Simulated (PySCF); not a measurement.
C3H4F6N (charge +1).
Bonds: N1–C2, C2–C3, C3–F4, C3–F5, C3–F6, C2–C7, C7–F8, C7–F9, C7–F10. Hydrogens: H11, H12, H13 on N1; H14 on C2.

A PySCF run (density fitting, gas phase, GFN2-xTB geometry) gave HOMO -17.53 eV, LUMO -7.32 eV and E = -784.136 Eh.

Problem. Which of these levels was it?
A. wB97X-D/def2-SVP
B. PBE0/pcSseg-1
C. PBE0/6-31G*
D. WP04/pcSseg-1

Solution. D. It is WP04/pcSseg-1. All candidates on this geometry:

| level and settings | kind | basis functions | SCF cycles | E (Eh) | HOMO (eV) | LUMO (eV) |
| --- | --- | --- | --- | --- | --- | --- |
| WP04/pcSseg-1, grid level 3 | global hybrid fitted to proton shifts | 190 | 13 | -784.1362 | -17.53 | -7.32 |
| PBE0/pcSseg-1 | global hybrid | 190 | 13 | -769.4589 | -16.09 | -5.36 |
| PBE0/6-31G*, grid level 3, start guess vsap | global hybrid | 148 | 10 | -769.5124 | -15.60 | -4.69 |
| wB97X-D/def2-SVP, grid level 1 | range-separated hybrid | 160 | 10 | -769.4770 | -17.93 | -3.10 |

The nearest other candidate, by the summed differences of HOMO and LUMO, is PBE0/pcSseg-1: its HOMO differs by +1.44 eV and its LUMO by +1.96 eV. wB97X-D ran without the empirical dispersion term, which would shift the total energy alone. Cycle counts include a coarse-grid stage where the run had one. All basis functions are spherical, in the Pople sets too. WP04 was designed for NMR shieldings or shifts; total energies of different functionals aren't comparable.

The values belong to the conformer `[NH3+:1][CH:2]([C:3]([F:4])([F:5])[F:6])[C:7]([F:8])([F:9])[F:10]`: N1–C2–C3–F4 60°, N1–C2–C7–F8 -179°.

Cost: 4 timed runs behind this (inputs of 14 atoms) took 86 s to 2.4 min of wall time each, on one thread of Intel Xeon at 2.5 GHz. Among them: PBE0/pcSseg-1 NMR shielding, 86 s; WP04/pcSseg-1 NMR shielding, 1.7 min; wB97X-D/def2-SVP indirect spin-spin coupling, 2.4 min. The times give a sense of scale, and aren't a controlled comparison. The hosts were shared, so the times are rough.
